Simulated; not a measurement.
Reactions of ClH2NSn, SMILES `[NH2][Sn][Cl]`.

Gas-phase electronic energies from the program, PBE0-D4/def2-TZVP geometries. CCSD(T)/CBS is the MP2 limit (def2-TZVPP, def2-QZVPP) plus CCSD(T) − MP2 in def2-TZVPP, frozen cores. This one scheme is used for every species. Functionals use def2-TZVPP. Elements past krypton have def2 core potentials. For Sn outer-core shells are correlated without core-valence functions, which leaves a few kJ/mol of doubt a bond. Scalar relativity is left out up to krypton. One conformer a species, not always the lowest.

```csv
reaction,B97M-V (eV),revPBE-D4 (eV),CCSD(T)/def2-SVP (eV),CCSD(T)/CBS(def2) (eV)
`[NH2][Sn][Cl]` + `[NH2][AlH][Cl]` → `[NH2][Sn][NH2]` + `[Cl][AlH][Cl]`,0.54,0.48,0.43,0.45
`[NH2][Sn][Cl]` + `[CH3][Zn-]1[O]C(C(F)(F)F)=CC(C(F)(F)F)=[O+]1` → `FC(F)(F)C1=CC(C(F)(F)F)=[O+][Sn-]([Cl])[O]1` + `[CH3][Zn][NH2]`,0.11,0.03,0.54,0.15
`[NH2][Sn][Cl]` + `BCS` → `[NH2][Sn][SH]` + `BCCl`,0.57,0.48,0.51,0.52
`[NH2][Sn][Cl]` + `CC1=CC(C)=[O+][Sn-]([OH])[O]1` → `CC1=CC(C)=[O+][Sn-]([Cl])[O]1` + `[NH2][Sn][OH]`,-0.03,-0.03,0.03,-0.05
`[NH2][Sn][Cl]` + `C[S][Zn][F]` → `C[S][Sn][NH2]` + `[F][Zn][Cl]`,0.11,0.09,-0.01,0.02
`[NH2][Sn][Cl]` + `[OH][Sn][OH]` → `[NH2][Sn][OH]` + `[OH][Sn][Cl]`,0.19,0.18,0.21,0.19
```

Largest T1 diagnostic: 0.018, for `[OH][Sn][OH]`.

Wall-clock times of runs on species here (4 to 17 atoms): CCSD(T)/def2-SVP single point (14 runs), 0.3 to 8 s each on 2 to 11 threads, plus one NVIDIA H100 GPU for 3 of the runs; CCSD(T)/def2-QZVPP single point (2 runs), 18 to 78 s each on 4 threads. They ran on various AMD EPYC and Arm Neoverse processors (where recorded). Some hosts and some GPUs were shared, so the times are rough. The program was a development build.
